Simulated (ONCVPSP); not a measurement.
Logarithmic derivatives: zinc, ONCV

zinc (Zn), optimised norm-conserving Vanderbilt (ONCV), made with ONCVPSP 4.0.1 (PBE, non-relativistic). Core [Ne], reference 3s2 3p6 3d10 4s1.5 4p0.5. Waves: 3s+4s: rc 1.05 bohr, ncon 4, nbas 7, qcut 11.2 1/bohr, 3 projectors, debl 0.8 Ha; 3p+4p: rc 1.05 bohr, ncon 3, nbas 6, qcut 11.3 1/bohr, 2 projectors; 3d: rc 1.15 bohr, ncon 3, nbas 8, qcut 13.9 1/bohr, 2 projectors, debl 4 Ha. Local part: polynomial inside 0.70 bohr (lpopt 5, dvloc0 0 Ha). Core correction: Teter function, fcfact 3, rcfact 1.55.

The phase is arctan(r·R′/R) of the radial function R(r), unwrapped; energies in Ha, scanned from -6 to 5 Ha. A pole is an energy at which the radial function vanishes at the test radius. The pseudo phase is shifted by a multiple of π to meet the all-electron one at the reference energy, and phase errors are pseudo minus all-electron; the curves can meet again beyond the range given. Levels narrower than the energy grid can be missing from the lists of poles.

| channel | radius (bohr) | reference energy (Ha) | poles, all-electron | poles, pseudo | unbroken range about the reference energy with phases within 0.05 rad | phase error 1 Ha above the reference energy (rad) |
| --- | --- | --- | --- | --- | --- | --- |
| s | 1.07 | -0.24 | -3.26 | -3.26 | the whole range | +0.000 |
| p | 1.07 | -0.06 | -1.58 | -1.58 | the whole range | -0.000 |
| d | 1.17 | -0.43 | 0.68 | 0.68 | the whole range | +0.000 |

Phases in the s channel:

```json
{"E (Ha)": "-5.96", "all-electron": "-0.228", "pseudo": "-0.228"}
{"E (Ha)": "-5.40", "all-electron": "-0.858", "pseudo": "-0.858"}
{"E (Ha)": "-4.84", "all-electron": "-1.209", "pseudo": "-1.209"}
{"E (Ha)": "-4.28", "all-electron": "-1.394", "pseudo": "-1.394"}
{"E (Ha)": "-3.72", "all-electron": "-1.506", "pseudo": "-1.506"}
{"E (Ha)": "-3.16", "all-electron": "-1.583", "pseudo": "-1.583"}
{"E (Ha)": "-2.60", "all-electron": "-1.643", "pseudo": "-1.643"}
{"E (Ha)": "-2.04", "all-electron": "-1.692", "pseudo": "-1.692"}
{"E (Ha)": "-1.48", "all-electron": "-1.737", "pseudo": "-1.737"}
{"E (Ha)": "-0.92", "all-electron": "-1.781", "pseudo": "-1.781"}
{"E (Ha)": "-0.36", "all-electron": "-1.825", "pseudo": "-1.825"}
{"E (Ha)": "0.20", "all-electron": "-1.874", "pseudo": "-1.874"}
{"E (Ha)": "0.76", "all-electron": "-1.929", "pseudo": "-1.929"}
{"E (Ha)": "1.32", "all-electron": "-1.996", "pseudo": "-1.996"}
{"E (Ha)": "1.88", "all-electron": "-2.079", "pseudo": "-2.079"}
{"E (Ha)": "2.44", "all-electron": "-2.189", "pseudo": "-2.189"}
{"E (Ha)": "3.00", "all-electron": "-2.341", "pseudo": "-2.341"}
{"E (Ha)": "3.56", "all-electron": "-2.555", "pseudo": "-2.555"}
{"E (Ha)": "4.12", "all-electron": "-2.852", "pseudo": "-2.852"}
{"E (Ha)": "4.68", "all-electron": "-3.213", "pseudo": "-3.213"}
```

Time and hardware: the ONCVPSP run behind this took 3.3 s of wall time on one thread (processor not recorded).
